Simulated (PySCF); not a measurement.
Compound: C6H7FO.
SMILES with atom numbers: `[CH:1]#[C:2]/[C:3](=[CH:4]\[CH2:5][F:6])[O:7][CH3:8]` (hydrogens: H9 on C1; H10 on C4; H11, H12 on C5; H13, H14, H15 on C8)

Computed, not measured: PySCF 2.14.0, HF/def2-SV(P) geometry optimisation, gas phase.

Q: What internal coordinates does the optimisation give?

A: 
```tsv
bond	length (pm)
C1≡C2	119.1
C2–C3	145.1
C3=C4	133.2
C4–C5	149.6
C5–F6	136.5
C3–O7	133.8
O7–C8	139.5
C1–H9	106.6
C4–H10	108.2
C5–H11, C5–H12	108.9
C8–H13, C8–H14, C8–H15	109.1
```

Bonds in one row agree within 1 pm and their mean is given. A selection of angles:
```tsv
angle	degrees
C1–C2–C3	179.4
C2–C3–C4	123.0
C2–C3–O7	111.0
C4–C3–O7	126.0
C3–C4–C5	125.4
C4–C5–F6	109.7
C3–O7–C8	120.3
```

Torsions: C2–C3–C4–C5 0° (synperiplanar); C3–C4–C5–F6 -128° (anticlinal); C2–C3–O7–C8 179° (antiperiplanar). The mirror-image conformer, all signs reversed, is as good.

The C–C distances run from 1.191 Å (C1≡C2, drawn triple) to 1.496 Å (C4–C5, drawn single), a spread of 0.305 Å. Of the pairs four or more bonds apart, C8···H10 is among the closest relative to their van der Waals radii: 2.53 Å, 87 % of the sum of Bondi's values. The 2 C–O bonds span 1.338 Å (C3–O7, drawn single) to 1.395 Å (O7–C8, drawn single), a spread of 0.057 Å.

Point group: C1 (no symmetry element, even within 0.4 Å). HF/def2-SV(P) frequencies: not computed here. One conformer, not necessarily the lowest.

On Arm Neoverse V2, one thread, shared host with 96 logical CPUs at a one-minute load of 59, this took 23 s of wall time and 0.54 GiB of memory at its peak. This is the geometry optimisation.
